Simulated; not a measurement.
Values are calculated unless marked as measured or tabulated.
The californium ion Cf94+, configuration [He] 2s2 (the NIST ground configuration). Code: a radial shooting solver on a logarithmic mesh with Libxc functionals. Model: Dirac Kohn-Sham, PBE, spin-unpolarised, spherical densities, point nucleus.

Unscreened Slater integrals over Kohn-Sham orbitals (hartree). Large and small components are both included. Empty in this configuration: 2p1/2.

F0(2s1/2,2s1/2): 18.510
F0(2s1/2,1s1/2): 27.499
G0(2s1/2,1s1/2): 3.9299
F0(2s1/2,2p1/2): 20.320
G1(2s1/2,2p1/2): 9.6452
F0(1s1/2,1s1/2): 78.409
F0(1s1/2,2p1/2): 33.152
G1(1s1/2,2p1/2): 5.0858
F0(2p1/2,2p1/2): 23.452

The run behind this took 0.03 s on one thread (processor not recorded).
